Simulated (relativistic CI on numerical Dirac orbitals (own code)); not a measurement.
# Electric-dipole lines of Md²⁰⁺

Computed by Dirac-Coulomb-Breit CI, separate exchange-only KLI orbitals for each configuration, a model potential for QED, unscaled Slater integrals (own radial code, finite nucleus).

Configuration list (outside the closed core [Xe] 4f14): 5d¹⁰5f6s², 5d¹⁰5f²6s, 5d¹⁰5f6s6p, 5d¹⁰6s²6p, 5d¹⁰6s6p², 5d¹⁰5f6s6d, 5d¹⁰6s²5g, 5d⁹5f²6s², 5d¹⁰6s²6d, 5d¹⁰5f²6d, 5d¹⁰5f6s6f, 5d¹⁰5f6p6d, 5d¹⁰5f²5g, 5d¹⁰6s²7s, 5d¹⁰5f6s6g, 5d¹⁰5f6s5g, 5d¹⁰5f5g6p, 5d¹⁰6s²6f, 5d¹⁰6s6p6f, 5d¹⁰6s6d², 5d¹⁰5f6s7s, 5d⁹5f6s²5g, 5d¹⁰6s²7p, 5d¹⁰5f³, 5d⁹5f⁴, 5d¹⁰5f6p², 5d¹⁰6p³, 5d¹⁰5g6p², 5d⁹5f²6p², 5d¹⁰5f²6p, 5d⁹5f³6p, 5d¹⁰6s6p6d, 5d¹⁰6p²6d, 5d¹⁰6p6d², 5d¹⁰6s5g6p, 5d¹⁰5g6p6d. Double excitations out of closed p, d and f shells are left out; levels of such configurations are missing from the list, as are those of other unlisted configurations, and high levels can miss mixing partners. Some configurations lack a partner that the ground configuration has and come out too high, among them 5d¹⁰6s²7s, 5d¹⁰6s²6f, 5d⁹5f6s²5g, 5d¹⁰6s²7p.

```csv
λ vac (Å),Lower,Upper,A (s⁻¹),log gf,S velocity/length
88.603,5d¹⁰5f6s² ²F°7/2 [2],5d¹⁰6s²5g ²G9/2 [265],1.11e+11,0.11,1.73
113.61,5d¹⁰5f6s² ²F°7/2 [2],5d¹⁰6s²6d ²D5/2 [187],1.16e+11,0.13,0.85
114.02,5d¹⁰5f²6s ²I11/2 [23],5d¹⁰5f6s6d ²G°9/2 [225],1.65e+11,0.51,0.88
114.72,5d¹⁰5f²6s ⁴H9/2 [9],5d¹⁰5f6s6d ⁴G°7/2 [206],1.04e+11,0.22,0.86
115.03,5d¹⁰5f²6s ⁴H13/2 [14],5d¹⁰5f6s6d ⁴G°11/2 [212],1.42e+11,0.53,0.85
115.25,5d¹⁰5f6s² ²F°5/2 [1],5d¹⁰6s²6d ²D3/2 [177],1.32e+11,0.02,0.83
115.52,5d¹⁰5f²6s ²I13/2 [21],5d¹⁰5f6s6d ²H°11/2 [220],1.88e+11,0.66,0.85
116.64,5d¹⁰5f²6s ⁴H9/2 [5],5d¹⁰5f6s6d ⁴G°7/2 [194],1.62e+11,0.42,0.86
117.04,5d¹⁰5f²6s ⁴H7/2 [3],5d¹⁰5f6s6d ⁴G°5/2 [189],1.59e+11,0.29,0.86
135.50,5d¹⁰6s²6p ²P°1/2 [4],5d¹⁰6s²6d ²D3/2 [177],3.85e+11,0.63,0.97
135.86,5d¹⁰5f6s6p ⁴G5/2 [27],5d¹⁰5f6s6d ⁴H°7/2 [188],2.08e+11,0.66,0.90
137.07,5d¹⁰5f6s6p ⁴G7/2 [29],5d¹⁰5f6s6d ⁴H°9/2 [192],2.56e+11,0.86,0.94
137.89,5d¹⁰5f6s6p ⁴G9/2 [34],5d¹⁰5f6s6d ⁴H°11/2 [201],2.26e+11,0.89,0.93
139.86,5d¹⁰5f6s6p ⁴G9/2 [34],5d¹⁰5f6s6d ⁴G°9/2 [197],1.61e+11,0.67,0.98
166.50,5d¹⁰6s²6p ²P°1/2 [4],5d¹⁰6s6p² ²P1/2 [135],2.27e+11,0.28,0.96
168.41,5d¹⁰6s²6p ²P°1/2 [4],5d¹⁰6s6p² ²D3/2 [131],1.06e+11,0.26,1.00
168.80,5d¹⁰5f²6s ²I11/2 [23],5d¹⁰5f²6p ²H°9/2 [166],9.78e+10,0.62,1.50
169.45,5d¹⁰5f²6s ²H11/2 [18],5d¹⁰5f²6p ²G°9/2 [159],5.84e+10,0.40,1.51
169.99,5d¹⁰5f²6s ⁴H7/2 [3],5d¹⁰5f²6p ⁴G°5/2 [126],9.56e+10,0.40,1.50
171.77,5d¹⁰5f²6s ⁴H9/2 [9],5d¹⁰5f²6p ⁴G°9/2 [140],4.94e+10,0.34,1.48
172.16,5d¹⁰5f²6s ²I13/2 [21],5d¹⁰5f²6p ²K°15/2 [163],8.78e+10,0.80,1.35
172.17,5d¹⁰5f²6s ⁴H13/2 [14],5d¹⁰5f²6p ²I°13/2 [146],4.87e+10,0.48,1.50
172.54,5d¹⁰5f²6s ⁴F5/2 [7],5d¹⁰5f²6p ⁴G°7/2 [129],6.11e+10,0.34,1.41
172.58,5d¹⁰5f6s² ²F°7/2 [2],5d¹⁰5f6s6p ²D5/2 [119],1.21e+11,0.51,0.76
173.05,5d¹⁰5f²6s ⁴H13/2 [14],5d¹⁰5f²6p ⁴I°15/2 [144],9.06e+10,0.81,1.37
173.07,5d¹⁰5f6s² ²F°5/2 [1],5d¹⁰5f6s6p ²F5/2 [115],3.48e+10,-0.03,0.69
173.16,5d¹⁰5f²6s ⁴H9/2 [5],5d¹⁰5f²6p ⁴I°11/2 [125],8.23e+10,0.65,1.39
173.24,5d¹⁰5f²6s ⁴F3/2 [6],5d¹⁰5f²6p ⁴F°3/2 [127],7.52e+10,0.13,1.47
173.32,5d¹⁰5f²6s ⁴H11/2 [8],5d¹⁰5f²6p ⁴I°13/2 [134],8.31e+10,0.72,1.38
173.40,5d¹⁰5f6s² ²F°5/2 [1],5d¹⁰5f6s6p ²D3/2 [113],8.60e+10,0.19,0.76
173.72,5d¹⁰5f²6s ⁴H7/2 [3],5d¹⁰5f²6p ⁴H°9/2 [124],3.82e+10,0.24,1.40
173.97,5d¹⁰5f²6s ²G9/2 [19],5d¹⁰5f²6p ²H°11/2 [153],8.66e+10,0.67,1.40
173.99,5d¹⁰5f²6s ⁴H7/2 [3],5d¹⁰5f²6p ⁴H°7/2 [123],5.84e+10,0.33,1.51
174.02,5d¹⁰5f6s² ²F°5/2 [1],5d¹⁰5f6s6p ²G7/2 [112],1.22e+11,0.64,0.65
174.23,5d¹⁰5f²6s ²G7/2 [12],5d¹⁰5f²6p ²G°9/2 [142],4.23e+10,0.28,1.42
174.32,5d¹⁰5f6s² ²F°7/2 [2],5d¹⁰5f6s6p ²G9/2 [118],1.25e+11,0.76,0.65
174.72,5d¹⁰5f²6s ²I11/2 [23],5d¹⁰5f²6p ²H°11/2 [161],6.37e+10,0.54,1.54
175.42,5d¹⁰5f²6s ²H9/2 [11],5d¹⁰5f²6p ⁴G°11/2 [136],5.71e+10,0.50,1.40
175.67,5d¹⁰5f²6s ⁴H9/2 [9],5d¹⁰5f²6p ²H°11/2 [133],5.10e+10,0.45,1.41
175.84,5d¹⁰5f²6s ⁴H9/2 [5],5d¹⁰5f²6p ⁴H°9/2 [124],5.26e+10,0.39,1.53
176.07,5d¹⁰5f²6s ²H11/2 [18],5d¹⁰5f²6p ²H°11/2 [148],5.24e+10,0.47,1.54
176.18,5d¹⁰5f6s² ²F°7/2 [2],5d¹⁰5f6s6p ²F7/2 [117],1.15e+11,0.63,0.69
177.03,5d¹⁰5f²6s ²I13/2 [21],5d¹⁰5f²6p ²I°13/2 [152],5.67e+10,0.57,1.57
178.08,5d¹⁰5f6s² ²F°5/2 [1],5d¹⁰5f6s6p ²F5/2 [108],8.05e+10,0.36,0.69
349.62,5d¹⁰5f²6s ⁴H7/2 [3],5d¹⁰5f²6p ⁴I°9/2 [75],6.66e+09,0.09,1.73
```

Terms are leading LS components. Brackets give the number of a level in order of energy, since labels repeat. The list gives strong lines, with weight on those to low levels, among the lowest 400 of 6358 levels, so that lines to higher ones, which can be the strongest, are missing. Levels whose partners in the same complex of configurations lie outside the list can be far off, and so can their lines. Rates are taken at the computed energies, electric ones in the length gauge. A velocity-to-length ratio far from 1 marks an uncertain rate.

At this charge transitions that keep the count of f electrons are usually good to a few per cent. Terms inside the open d or f shell come out 10 to 20 % too wide with unscaled integrals. Levels that differ in their count of f electrons can be misplaced by several ten thousand cm⁻¹, since the correlation energy of f electrons is missing or only estimated; rates across such gaps can be off by orders of magnitude.

Task: From the table, what is the radiative lifetime of 5d¹⁰6s²6d ²D3/2?

Result: The listed rates from this level add up to about 5.18e+11 s⁻¹, 99 % of its decay; with all channels τ = 1.92e-12 s.

LS names give the leading component of a level, which can be under half, so a name can repeat, a term be missing and a line seem to break the LS rules.

Cost: the calculation behind this took 13 s of wall time on one thread of Arm Neoverse V1. The host was shared with other jobs.
